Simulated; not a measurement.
The structure below was handed to an optimiser as a first guess. [Ti(OH)4]+ (intended: bonds 4 H–O, 4 O–Ti), every atom displaced at random, sigma 0.20 A.

```xyz
9

Ti    -0.0445    -0.1295    -0.0896
O      1.4454    -0.3634    -1.0280
H      2.1575    -0.2672    -1.1656
O      0.6339     0.0750     1.5324
H      0.3356     0.5536     2.2854
O     -0.7130     1.7632    -0.5532
H     -1.3532     1.4350    -1.3171
O     -1.3761    -1.3962    -0.2629
H     -1.0857    -1.6704     0.5985
```
Charge +1, spin multiplicity 2.

Q: Describe the outcome of relaxing it with PBE0/def2-TZVP, unrestricted.

A: After 18 energy evaluations the energy has fallen by 96.4 kcal/mol and the intended bonds are there. Against the start: No longer counted as bonds: Ti1–H9 (1.98 → 2.66 Å). The end point (C2): minimum.

Final geometry:
```xyz
9

Ti    -0.0705    -0.1182     0.2071
O      1.1479    -0.2102    -1.2288
H      1.9609     0.3105    -1.3435
O      0.5920     0.3327     1.7354
H      0.7691     0.3678     2.6809
O     -0.4260     1.3937    -0.8617
H     -0.9095     1.4154    -1.7048
O     -1.2346    -1.3898     0.1293
H     -1.8293    -2.1019     0.3861
```

At the end point <S²> = 0.78. The multiplicity was held at 2; other spin states were not compared, and one may lie lower. Bonds are judged by distance (1.2 times the sum of covalent radii, 1.32 for bridging hydrogen, 1.5 where pieces are held stiffly; atoms across a flat four-ring of two O, N, S or halogen bridges, and doubly bridged s-block atoms, are not joined).
